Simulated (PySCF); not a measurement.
The numbers are results of PBE-D3(BJ)/def2-TZVP // PBE0-D3(BJ)/def2-SVP run with PySCF, not measurements. Gas-phase values, no solvent. One relaxed conformer stands for a flexible species; it need not be the lowest. Excitations are Tamm–Dancoff values on a coarser integration grid. The basis has no diffuse functions, so Rydberg states are missing or too high.

Reference species (SMILES): `C1=CCC(c2cccs2)=C1` (C–C–C–S torsion 0°) (neutral, multiplicity 1).

```json
{
  "brightest of the four lowest singlets (TDA)": "3.77 eV",
  "LUMO": "-2.20 eV",
  "S1–T1 gap (TDA)": "1.60 eV",
  "S1 excitation (TDA)": "3.77 eV"
}
```

Changed species: `O=S1(=O)C=CC=C1c1cccs1` (S–C–C–S torsion 180°) (E = S(=O)(=O); the reference has E = C).

Question: What does the change do to the brightest of the four lowest singlets (TDA), LUMO, S1–T1 gap (TDA) and S1 excitation (TDA)?

Answer: the brightest of the four lowest singlets (TDA) falls by 0.49 eV, to 3.28 eV; the LUMO decreases by 1.17 eV, to -3.37 eV; the S1–T1 gap (TDA) falls by 0.21 eV, to 1.39 eV; the S1 excitation (TDA) drops by 0.49 eV, to 3.28 eV.
